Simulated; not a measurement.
**One reagent, a row of partners**

Four-centre ligand exchange: HF meets different compounds of Ge. Each row is one chosen step, not always the lowest open to these reactants.

Gas-phase electronic energies, without zero-point energy, by CCSD(T) at an estimated basis limit (MP2 extrapolated from triple and quadruple zeta, plus CCSD(T) − MP2 in triple zeta); the program, def2-TZVPP and QZVPP, frozen cores, on PBE0-D4/def2-TZVP structures. Extrapolation: Hartree–Fock as exp(−7.88 √X), correlation as X^−2.97. All energies, in kcal/mol, count from the separated reactants, without counterpoise correction; the start and end structures are the complexes reached by relaxing down from the saddle, and deeper ones may exist. Brackets give SMILES, or, where every atom is bracketed, only which atoms are joined. Steps whose reference was doubtful or whose search ended elsewhere are left out.

| reactants | products | broken | formed | start structure | saddle | end structure |
| --- | --- | --- | --- | --- | --- | --- |
| CH₆Ge ([CH3][GeH3]) + HF | GeH₃F ([F][GeH3]) + CH₄ | C–Ge, F–H | C–H, F–Ge | -2.18 | 44.11 | -16.65 |
| CH₅ClGe ([CH3][GeH2][Cl]) + HF | CH₅FGe ([CH3][GeH2][F]) + HCl | Cl–Ge, F–H | Cl–H, F–Ge | -5.40 | ? | -0.79 |
| GeCl₄ ([Cl][Ge]([Cl])([Cl])[Cl]) + HF | GeCl₃F ([F][Ge]([Cl])([Cl])[Cl]) + HCl | Cl–Ge, F–H | Cl–H, F–Ge | -1.91 | 31.59 | 0.08 |

Question: What is the height of the saddle for CH₅ClGe ([CH3][GeH2][Cl]) + HF? (To be estimated.)

Answer: By the calculation: 25.92 kcal/mol relative to the separated reactants, the lowest of the series; above its start structure the barrier is 25.92 − (-5.40) ≈ 31.31 kcal/mol.

The T1 diagnostic stays at or below 0.013. The filled d shells of Ge are correlated in sets not built for that, so values that involve them are less sure.

For scale, one of the runs: CCSD(T)/def2-TZVPP, 261 basis functions, launched by `dft run in.yaml --threads 8 --pin off --events-out ev --progress --plain --max-ram 19148MiB`. Hardware: 8 CPU threads of an Intel Xeon, shared host. Wall time 4.4 min; peak host memory 6 GiB.
